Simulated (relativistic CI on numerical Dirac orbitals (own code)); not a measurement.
# Inner-shell lines of Sn³⁵⁺

Calculated at this level of theory: Dirac-Coulomb-Breit CI, KLI orbitals optimised for each configuration, model QED, valence Slater integrals scaled by 0.85 (own radial code, finite nucleus).

Configurations in the expansion (outside the closed core 2s2 2p6): 1s2.3s2.3p3, 1s.3s2.3p4, 1s.3s2.3p3.4p, 1s2.3s.3p4, 1s.3s.3p4.4p, 1s.3s.3p5. Levels of other configurations are missing.

The table holds the strongest lines. The upper levels have an inner-shell vacancy. Auger decay, open to those above the ionisation limit, is not computed, and radiative decays to configurations outside the model are missing too. Absolute energies can be off by a few tenths of a per cent, and at this charge the scaling can make term splittings too narrow, so close lines can change order. LS names give the leading component, which can be well under half, for lower levels too. Brackets number the levels in order of energy.

| λ (Å) | Upper | Lower | A (s⁻¹) | gA (s⁻¹) |
| --- | --- | --- | --- | --- |
| 0.430056 | 1s.3s2.3p4 4P_5/2 [14] | 1s2.3s2.3p3 2D°_5/2 [3] | 2.63e+14 | 1.58e+15 |
| 0.429971 | 1s.3s2.3p4 2D_5/2 [19] | 1s2.3s2.3p3 2P°_3/2 [5] | 4.69e+14 | 2.82e+15 |
| 0.429956 | 1s.3s2.3p4 4P_5/2 [14] | 1s2.3s2.3p3 4S°_3/2 [2] | 3.48e+14 | 2.09e+15 |
| 0.429948 | 1s.3s2.3p4 2P_3/2 [15] | 1s2.3s2.3p3 2D°_5/2 [3] | 5.95e+14 | 2.38e+15 |
| 0.42923 | 1s.3s2.3p4 4P_5/2 [14] | 1s2.3s2.3p3 2P°_3/2 [1] | 3.05e+14 | 1.83e+15 |
| 0.429149 | 1s.3s2.3p4 2D_3/2 [20] | 1s2.3s2.3p3 2P°_1/2 [4] | 4.69e+14 | 1.87e+15 |
| 0.429126 | 1s.3s.3p5 4P°_5/2 [22] | 1s2.3s.3p4 4P_5/2 [6] | 8.15e+14 | 4.89e+15 |
| 0.429122 | 1s.3s2.3p4 2P_3/2 [15] | 1s2.3s2.3p3 2P°_3/2 [1] | 1.35e+15 | 5.40e+15 |
| 0.429101 | 1s.3s2.3p4 2D_5/2 [19] | 1s2.3s2.3p3 2D°_5/2 [3] | 7.55e+14 | 4.53e+15 |
| 0.429081 | 1s.3s2.3p4 4P_3/2 [17] | 1s2.3s2.3p3 4S°_3/2 [2] | 6.20e+14 | 2.48e+15 |
| 0.429021 | 1s.3s2.3p4 2D_3/2 [20] | 1s2.3s2.3p3 2D°_5/2 [3] | 9.24e+14 | 3.69e+15 |
| 0.429011 | 1s.3s2.3p4 2S_1/2 [21] | 1s2.3s2.3p3 2P°_3/2 [5] | 1.53e+15 | 3.05e+15 |
| 0.429008 | 1s.3s2.3p4 2P_1/2 [18] | 1s2.3s2.3p3 4S°_3/2 [2] | 1.12e+15 | 2.23e+15 |
| 0.42897 | 1s.3s.3p5 2P°_3/2 [23] | 1s2.3s.3p4 4P_5/2 [6] | 9.05e+14 | 3.62e+15 |
| 0.413485 | 1s.3s.3p4.4p 4D°_5/2 [90] | 1s2.3s.3p4 4P_5/2 [6] | 2.74e+14 | 1.64e+15 |
| 0.413396 | 1s.3s.3p4.4p 4D°_7/2 [95] | 1s2.3s.3p4 4P_5/2 [6] | 2.21e+14 | 1.77e+15 |
| 0.413395 | 1s.3s2.3p3.4p 4P_5/2 [35] | 1s2.3s2.3p3 2P°_3/2 [1] | 2.47e+14 | 1.48e+15 |
| 0.413315 | 1s.3s2.3p3.4p 2D_5/2 [60] | 1s2.3s2.3p3 2D°_5/2 [3] | 3.33e+14 | 2.00e+15 |
| 0.413305 | 1s.3s2.3p3.4p 4P_5/2 [57] | 1s2.3s2.3p3 4S°_3/2 [2] | 2.56e+14 | 1.54e+15 |
| 0.413292 | 1s.3s2.3p3.4p 2F_7/2 [62] | 1s2.3s2.3p3 2D°_5/2 [3] | 2.66e+14 | 2.13e+15 |

Cost: the run behind this took 0.31 s on one thread (processor not recorded).
